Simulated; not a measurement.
Computed with an electronic-structure code on PBE0-D4/def2-TZVP structures; ΔE is electronic, products minus reactants. CBS: MP2 limit from def2 TZ/QZ plus the TZ coupled-cluster correction, frozen cores. This one scheme is used for every species. DFT in def2-TZVPP. One conformer a species, not always the lowest.

Consider the hydrogenolysis of the Si–Cl bond: `CN([SiH2]Cl)[SiH2]Cl` + H₂ → `CN([SiH3])[SiH2]Cl` + HCl.

Problem. Is it downhill or uphill in electronic energy at CCSD(T)/CBS, and by how much? (An estimate is asked.)

Solution. The program gave: Uphill: ΔE = +90.4 kJ/mol.

Problem. What do these levels give: B2PLYP, PBE0, HF/def2-TZVPP, CCSD/def2-TZVPP, HF/def2-QZVPP, MP2/CBS(def2)? (Estimate.)

Solution. The calculation gave: B2PLYP 85.7, PBE0 83.8, HF/def2-TZVPP 75.1, CCSD/def2-TZVPP 80.8, HF/def2-QZVPP 75.2, MP2/CBS(def2) 100.6 kJ/mol.

Largest T1 diagnostic among the species: 0.010.

The D4 term adds +8.8 kJ/mol with B3LYP and +4.9 kJ/mol with PBE0; it sums over pairs of atoms, weighted by their polarisabilities, and B3LYP, whose exchange is more repulsive, gets the larger term. In def2-TZVPP, CCSD(T) changes the Hartree–Fock value by +9.4 kJ/mol (the triples alone add +3.7 kJ/mol) and MP2 changes it by +19.6 kJ/mol.

B3LYP here is the variant with VWN-RPA as its local correlation; programs differ in this.

Wall-clock times of runs on species here (2 to 13 atoms): CCSD(T)/def2-QZVPP single point (2 runs), 0.15 to 0.95 s each on 2 threads; PBE0-D4/def2-TZVP relaxation (4 runs), 0.15 to 63 s each on 2 to 4 threads, plus one NVIDIA H100 GPU for one of the runs. They ran on AMD EPYC 7R13 or AMD EPYC 9R45 (where recorded). Some hosts and some GPUs were shared with other jobs. The program was a development build.
